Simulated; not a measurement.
Reactions of `BC(F)[SiH](N)F`.

Program: an electronic-structure code. Geometries: PBE0-D4/def2-TZVP. ΔE: electronic, gas phase. CBS: MP2 limit from def2 TZ/QZ plus the TZ coupled-cluster correction, frozen cores. This one scheme is used for every species. For Ga outer-core shells are correlated without core-valence functions, which leaves a few kJ/mol of doubt a bond. Scalar relativity is left out up to krypton. One conformer a species, not always the lowest.

```tsv
reaction	CCSD(T)/CBS(def2) (kJ/mol)
`B[C@@H](F)[Si@@H](N)F` → `B[SiH](N)F` + `[CH]F`	433
`B[C@@H](F)[Si@@H](N)F` + `[OH][Ga]([Cl])[O][SiH3]` → `B[O][Ga]([Cl])[O][SiH3]` + `N[SiH](F)CF`	-112
`B[C@@H](F)[Si@@H](N)F` → `BC(F)F` + `N[SiH]`	?
`B[C@@H](F)[Si@@H](N)F` + H₂ → `BC(F)[SiH2]F` + NH₃	59
```

Q: Fill in the missing values. (Estimate.)

A: Computed: `B[C@@H](F)[Si@@H](N)F` → `BC(F)F` + `N[SiH]`: +392.2 kJ/mol.

Largest T1 diagnostic: 0.018, for `[CH]F`.

Wall-clock times of runs on species here: PBE0-D4/def2-TZVP vibrational analysis (10 runs), 0.15 s to 3.5 min each. They ran on 2 to 4 threads of various AMD EPYC, Arm Neoverse and Intel Xeon processors (where recorded), plus one NVIDIA H100 GPU for one of the runs. Some shared hosts and GPUs; development build.
